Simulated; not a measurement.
The numbers below are computed, except where a source is named.
Species: No IV. Configuration: [Rn] 5f13 (the NIST ground configuration). Level of theory: scalar-relativistic Kohn-Sham, exchange-only LDA, spin-polarised, spherical densities, finite nucleus; open shells are filled with parallel spins first (spin-orbit coupling, left out, can overturn this in heavy ions); Fermi nuclear charge, rms radius 5.9 fm (estimated from 0.836 A^(1/3) + 0.57 fm) (a radial shooting solver on a logarithmic mesh with Libxc functionals).

Normalised radial functions P(r) = r R(r), r in bohr:

| r | 5d down | 6s down | 6p up |
|---|---|---|---|
| 0.001179 | 0.0001 | 0.1061 | 0.0044 |
| 0.001584 | 0.0002 | 0.1222 | 0.0070 |
| 0.002113 | 0.0003 | 0.1372 | 0.0109 |
| 0.002841 | 0.0007 | 0.1497 | 0.0171 |
| 0.00379 | 0.0016 | 0.1555 | 0.0262 |
| 0.005095 | 0.0033 | 0.1501 | 0.0401 |
| 0.006795 | 0.0069 | 0.1279 | 0.0595 |
| 0.009136 | 0.0146 | 0.0812 | 0.0866 |
| 0.01219 | 0.0295 | 0.0098 | 0.1194 |
| 0.01638 | 0.0589 | -0.0848 | 0.1553 |
| 0.02185 | 0.1108 | -0.1762 | 0.1811 |
| 0.02938 | 0.1995 | -0.2263 | 0.1773 |
| 0.03918 | 0.3253 | -0.1800 | 0.1189 |
| 0.05268 | 0.4752 | -0.0088 | -0.0095 |
| 0.07026 | 0.5719 | 0.2138 | -0.1660 |
| 0.09447 | 0.4923 | 0.3145 | -0.2514 |
| 0.126 | 0.1347 | 0.1161 | -0.1399 |
| 0.1694 | -0.4340 | -0.2858 | 0.1551 |
| 0.2259 | -0.7957 | -0.4177 | 0.3477 |
| 0.3013 | -0.5232 | 0.0076 | 0.1506 |
| 0.4051 | 0.3874 | 0.5665 | -0.3274 |
| 0.5404 | 1.2153 | 0.4288 | -0.4898 |
| 0.7265 | 1.3441 | -0.4124 | -0.0214 |
| 0.969 | 0.8792 | -1.0513 | 0.6488 |
| 1.303 | 0.3583 | -0.9996 | 0.9640 |
| 1.738 | 0.0935 | -0.5595 | 0.7955 |
| 2.336 | 0.0133 | -0.1858 | 0.4211 |
| 3.116 | 0.0010 | -0.0360 | 0.1440 |
| 4.189 | 0.0000 | -0.0032 | 0.0269 |

5d down: eigenvalue -176.35 eV, 2 radial nodes at r = 0.136, 0.362 bohr, <r> = 0.715 bohr, 90 % of the charge inside 1.04 bohr. 6s down: eigenvalue -92.457 eV, 5 radial nodes at r = 0.0126, 0.0533, 0.138, 0.300, 0.637 bohr, <r> = 1.19 bohr, 90 % of the charge inside 1.70 bohr. 6p up: eigenvalue -53.578 eV, 4 radial nodes at r = 0.0517, 0.147, 0.332, 0.733 bohr, <r> = 1.51 bohr, 90 % of the charge inside 2.18 bohr.

Cost: the calculation behind this took 0.45 s of wall time on one thread (processor not recorded).
